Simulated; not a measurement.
cis-Hf(THF)2F4 (C8H16F4HfO2). Total charge 0; singlet. Geometry r2SCAN-D4/def2-SVP, basis def2-TZVP.

```xyz
31

C    -2.090   -1.640    0.373
C    -3.179   -1.843   -0.666
C    -2.401   -2.488   -1.814
C    -1.104   -1.697   -1.805
C     1.886    1.839   -0.463
C     1.800    3.267    0.045
C     1.855    3.065    1.560
C     0.983    1.836    1.751
F     2.952   -1.034    1.360
F     1.109   -3.189    0.481
F     1.603   -0.847   -1.331
F     0.043   -0.863    2.076
Hf    1.208   -1.256    0.547
O    -0.898   -1.344   -0.407
O     1.173    1.057    0.535
H    -2.252   -0.805    1.066
H    -1.900   -2.553    0.960
H    -4.003   -2.467   -0.288
H    -3.600   -0.873   -0.980
H    -2.202   -3.549   -1.593
H    -2.917   -2.431   -2.784
H    -0.223   -2.253   -2.151
H    -1.177   -0.760   -2.381
H     1.409    1.656   -1.434
H     2.926    1.476   -0.508
H     2.613    3.898   -0.344
H     0.840    3.725   -0.249
H     2.889    2.852    1.879
H     1.490    3.929    2.135
H     1.256    1.206    2.607
H    -0.089    2.085    1.825
```

```
run  HOMO (eV)  LUMO (eV)
  A      -7.05      -0.01
  B     -12.40       2.89
  C      -6.69      -0.39
  D      -8.33       0.43
```

In the def2 sets Hf takes a core potential; there is no spin–orbit coupling. Single mean-field runs in def2-TZVP are fitted with def2-universal-jkfit.

Question: The runs used HF, PBE, PBE0, r2SCAN. Estimate which is which.

Answer: A r2SCAN (0 % exact exchange); B HF (100 % exact exchange); C PBE (0 % exact exchange); D PBE0 (25 % exact exchange). Exact exchange lowers occupied and raises empty levels; among semilocal functionals meta-GGAs tend to open the gap a little, and such runs are hard to tell apart. The gap grows from 6.30 eV (PBE) to 15.29 eV (HF).

Cost: 4 timed runs behind this (inputs of 31 atoms) took 2.9 to 6.5 s of wall time each, on one NVIDIA H100 GPU, with 2 threads of AMD EPYC 7R13. Of these: r2SCAN-D4/def2-TZVP single point, 6 s. Launch command: `dft run in.yaml --threads 2 --pin off --events-out ev --progress --plain --max-ram 22528MiB --backend cuda --devices 0, --max-vram 18GiB`. The hosts and some GPUs were shared with other jobs. The program was a development build.
